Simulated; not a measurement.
One reagent, a row of partners

Four-centre ligand exchange: SiH₄SO ([OH][SiH2][SH]) meets different reagents, and the same bond of it breaks. Each row is one chosen step, not always the lowest open to these reactants.

Gas-phase electronic energies, without zero-point energy, by CCSD(T) at an estimated basis limit (MP2 extrapolated from triple and quadruple zeta, plus CCSD(T) − MP2 in triple zeta); the program, def2-TZVPP and QZVPP, frozen cores, on PBE0-D4/def2-TZVP structures. Extrapolation: Hartree–Fock as exp(−7.88 √X), correlation as X^−2.97. All energies, in kJ/mol, count from the separated reactants, without counterpoise correction; the start and end structures are the complexes reached by relaxing down from the saddle, and deeper ones may exist. Brackets give SMILES, or, where every atom is bracketed, only which atoms are joined. Steps whose reference was doubtful or whose search ended elsewhere are left out.

| reactants | products | broken | formed | start structure | saddle | end structure | saddle by PBE-D4/TZ |
| --- | --- | --- | --- | --- | --- | --- | --- |
| SiH₄SO ([OH][SiH2][SH]) + NH₃ | SiNH₅O ([NH2][SiH2][OH]) + H₂S | H–N, S–Si | H–S, N–Si | -17.9 | 80.2 | -7.2 | 56.1 |
| SiH₄SO ([OH][SiH2][SH]) + AsH₃ | SiAsH₅O ([OH][SiH2][AsH2]) + H₂S | As–H, S–Si | As–Si, H–S | -9.6 | ? | 33.1 | 158.1 |
| SiH₄SO ([OH][SiH2][SH]) + PH₃ | SiPH₅O ([OH][SiH2][PH2]) + H₂S | H–P, S–Si | H–S, P–Si | -12.0 | 184.7 | 39.3 | 136.3 |
| SiH₄SO ([OH][SiH2][SH]) + SiH₄ | Si₂H₆O ([OH][SiH2][SiH3]) + H₂S | H–Si, S–Si | H–S, Si–Si | -7.7 | 248.1 | 60.0 | 188.8 |
| SiH₄SO ([OH][SiH2][SH]) + CH₄ | CH₆OSi ([CH3][SiH2][OH]) + H₂S | C–H, S–Si | C–Si, H–S | -7.7 | 274.4 | 64.0 | 232.5 |

Q: Fit a straight line of the saddle against the PBE-D4 saddle to the 4 complete rows, and use it to predict the missing value.

A: Means: x̄ = 153.4, ȳ = 196.8. Σ(x − x̄)(y − ȳ) = 19510 and Σ(x − x̄)² = 17270, so the slope is 1.130 (correlation 0.99). For x = 158.1: y = 196.8 + 1.130 × (158.1 − (153.4)) = 202.1 kJ/mol. The calculation gives 217.2 kJ/mol, so the line misses by 15.1 kJ/mol.

Above its own start structure that saddle lies 226.8 kJ/mol.

Q: How do the PBE-D4 saddles lie against the coupled-cluster estimate?

A: All lower, by 24.2 to 59.3 kJ/mol.

The T1 diagnostic stays at or below 0.016. The filled d shells of As are correlated in sets not built for that, so values that involve them are less sure.

For scale, one of the runs: CCSD(T)/def2-TZVPP, 269 basis functions, launched by `dft run in.yaml --threads 4 --pin off --events-out ev --progress --plain --max-ram 9574MiB`. Time: 2.7 min of wall clock on 4 CPU threads of an Intel Xeon Platinum 8259CL; the host was shared. Peak host memory: 6.3 GiB.
